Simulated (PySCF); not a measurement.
This PySCF input asks for the NMR shieldings of SMILES C[SiH2][GeH2][NH][SiH3], CH₁₁GeNSi₂; the geometry comes from GFN2-xTB.

```python
import basis_set_exchange as bse
import numpy as np
from pyscf import gto, dft
from pyscf.prop import nmr

atoms = """
C     1.990290   -1.104332   -0.670071
Si    1.464534    0.718078   -0.723750
Ge    0.062355    1.153935    1.103259
N    -1.325662   -0.057367    1.112016
Si   -2.358130   -0.454775   -0.211973
H     2.562715   -1.315644    0.230127
H     2.601184   -1.380888   -1.524162
H     1.114696   -1.748612   -0.659895
H     0.784156    1.020914   -1.990048
H     2.657854    1.573297   -0.652753
H     0.625782    0.981282    2.508521
H    -0.553708    2.552901    1.180556
H    -1.760493   -0.170834    2.014778
H    -1.473444   -0.800052   -1.329443
H    -3.154474   -1.598872    0.235677
H    -3.245253    0.639913   -0.634249
"""
names = dict.fromkeys(["C", "Si", "Ge", "N", "H"], "pcSseg-1")
basis = {el: gto.basis.parse(bse.get_basis(n, elements=[el], fmt="nwchem")) for el, n in names.items()}
mol = gto.M(atom=atoms, basis=basis, charge=0, verbose=0)
mf = dft.RKS(mol, xc="PBE0")
mf.grids.level = 2
mf.grids.alignment = dft.numint.BLKSIZE   # the property module wants whole blocks of grid points
mf.conv_tol = 1e-9
mf.kernel()

calc = nmr.RKS(mf)   # GIAO
C = mf.mo_coeff
Co = C[:, mf.mo_occ > 0]
resp = mf.gen_response(singlet=True, hermi=2)
def vind(x):   # induced exchange potential for any number of trial vectors
    d = np.einsum("pi,xij,qj->xpq", C, 2 * x.reshape(-1, C.shape[1], Co.shape[1]), Co, optimize=True)
    return np.einsum("xpq,pi,qj->xij", resp(d - d.transpose(0, 2, 1)), C, Co, optimize=True).ravel()
mo1, _ = nmr.rhf.solve_mo1(calc, with_cphf=vind)
sigma = calc.kernel(mo1)
for i, s in enumerate(sigma):   # ppm
    print("%2d %-2s %9.2f" % (i, mol.atom_pure_symbol(i), np.trace(s) / 3))
```

Task: What are the results?

Result: 
```
 0 C     196.86
 1 Si    426.31
 2 Ge   1473.18
 3 N     282.22
 4 Si    402.50
 5 H      31.50
 6 H      31.25
 7 H      31.07
 8 H      27.32
 9 H      27.75
10 H      26.85
11 H      26.64
12 H      32.72
13 H      27.07
14 H      26.87
15 H      26.92
```

These numbers come from an equivalent density-fitted implementation of the same equations, which agrees with the script to about 0.01 ppm for H and up to a few tenths of a ppm for heavy atoms, so last digits may differ.

Relativistic effects, spin–orbit coupling among them, are left out; they matter for Ge and for the light atoms bonded to it.

Size and cost of the density-fitted run: 178 basis functions, 48 s wall time on 1 thread of an Arm Neoverse N1, shared host; peak memory 0.87 GiB.
